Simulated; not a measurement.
Frontier orbitals of C2H7BSi, SMILES `B1C[SiH2]C1`.

Total charge 0; spin multiplicity 1. The geometry is a stationary point of PBE0-D4/def2-TZVP. Basis def2-TZVPP.

```tsv
functional	HOMO (eV)	LUMO (eV)
PBE0	-7.94	-0.96
```

Task: Give HOMO and LUMO (eV) with LDA (SPW92), PBE, revPBE, BLYP, r2SCAN, B97M-V, B3LYP, r2SCANh, r2SCAN0, HSE06 (plane-wave form), BHLYP, CAM-B3LYP, LC-ωPBE, ωB97X-V, ωB97M-V, HF. (An estimate is asked.)

Result: The calculation gave: 
| functional | HOMO | LUMO |
| --- | --- | --- |
| LDA (SPW92) | -6.79 | -2.10 |
| PBE | -6.71 | -1.89 |
| revPBE | -6.67 | -1.81 |
| BLYP | -6.60 | -1.73 |
| r2SCAN | -6.95 | -1.56 |
| B97M-V | -7.05 | -1.66 |
| B3LYP | -7.74 | -1.15 |
| r2SCANh | -7.41 | -1.24 |
| r2SCAN0 | -8.10 | -0.76 |
| HSE06 (plane-wave form) | -7.54 | -1.34 |
| BHLYP | -9.08 | 0.07 |
| CAM-B3LYP | -9.29 | 0.14 |
| LC-ωPBE | -10.65 | 1.27 |
| ωB97X-V | -10.30 | 1.18 |
| ωB97M-V | -10.16 | 0.93 |
| HF | -10.74 | 2.43 |

B3LYP here is the variant with VWN-RPA as its local correlation; programs differ in this. LC-ωPBE has ω = 0.4 bohr⁻¹. Positive LUMOs are unbound and depend on the basis.

Wall times of runs on this molecule (11 atoms): LC-wPBE/def2-TZVPP single point, 5.5 s; wB97X-V/def2-TZVPP single point, 15 s; wB97M-V/def2-TZVPP single point, 24 s; PBE0-D4/def2-TZVP vibrational analysis, 3.4 min. They ran on 2 threads of Arm Neoverse V1. The hosts were shared, and the program was a development build.
